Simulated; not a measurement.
Neutral moscovium, configuration [Rn] 5f12 6d9.5 7s2 7p5.5 (fractional occupations, a model configuration). All-electron calculation, Dirac Kohn-Sham, BLYP, spin-unpolarised, spherical densities, point nucleus; open shells fill j = l - 1/2 first. Program: a radial shooting solver on a logarithmic mesh with Libxc functionals.

Radial electron density D(r) = 4 pi r^2 rho(r):

```
   r/bohr * D(r) (the largest magnitude, 234, reaches the edge; | marks zero)
0.0004367 |         *
0.0006014 |             *
0.0008282 |                  *
 0.001141 |                        *
 0.001571 |                               *
 0.002163 |                                      *
 0.002979 |                                             *
 0.004102 |                                                  *
 0.005649 |                                                  *
  0.00778 |                                              *
  0.01071 |                                          *
  0.01475 |                                         *
  0.02032 |                                                *
  0.02798 |                                                      *
  0.03853 |                                                  *
  0.05307 |                                             *
   0.0725 |                                                     *
  0.09984 |                                                    *
   0.1375 |                                       *
   0.1893 |                                           *
   0.2607 |                                  *
   0.3591 |                  *
   0.4945 |                 *
    0.681 |           *
   0.9378 |      *
    1.291 |   *
    1.779 | *
    2.449 |*
    3.373 *
    4.645 *
    6.397 *
    8.809 *
```

D(r) has 5 maxima, at r = 0.00497, 0.0291, 0.0851, 0.202, 0.449 bohr, and minima at 0.0128, 0.0514, 0.147, 0.398 bohr, inside which lie 2.30, 10.47, 30.18, 64.05 electrons.

The run behind this took 0.22 s of wall time on one thread (processor not recorded).
